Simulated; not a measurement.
Polarisability of the seaborgium ion Sg3+, [Rn] 5f14 6d3, at imaginary frequency. Calculated with a radial shooting solver on a logarithmic mesh with Libxc functionals: scalar-relativistic Kohn-Sham, LB94 model potential, spin-polarised, spherical densities, finite nucleus; open shells are filled with parallel spins first (spin-orbit coupling, left out, can overturn this in heavy ions); Fermi nuclear charge, rms radius 5.97 fm (estimated from 0.836 A^(1/3) + 0.57 fm). Response by self-consistent Sternheimer equations with the Hartree and adiabatic LDA kernel, the relativistic mass of each level held fixed and spin-orbit coupling left out.

| w (hartree) | alpha1(iw) (bohr^3) |
|---|---|
| 0.00266 | 9.953 |
| 0.0143 | 9.947 |
| 0.0360 | 9.915 |
| 0.0697 | 9.813 |
| 0.118 | 9.572 |
| 0.186 | 9.100 |
| 0.280 | 8.334 |
| 0.413 | 7.295 |
| 0.605 | 6.073 |
| 0.892 | 4.768 |
| 1.35 | 3.461 |
| 2.12 | 2.246 |
| 3.59 | 1.237 |
| 6.94 | 0.5150 |
| 17.5 | 0.1208 |

Static values: alpha1 = 9.953 bohr^3 (1.475 angstrom^3; uncoupled 15.67). C6 = 67.21, triple-dipole C9 = 433.5 atomic units. One-pole (London) frequency 4 C6 / (3 alpha1^2) = 0.905 hartree, against 1.349 for minus the highest occupied eigenvalue.

Time and hardware: the calculation behind this took 4.3 s of wall time on one thread (processor not recorded).
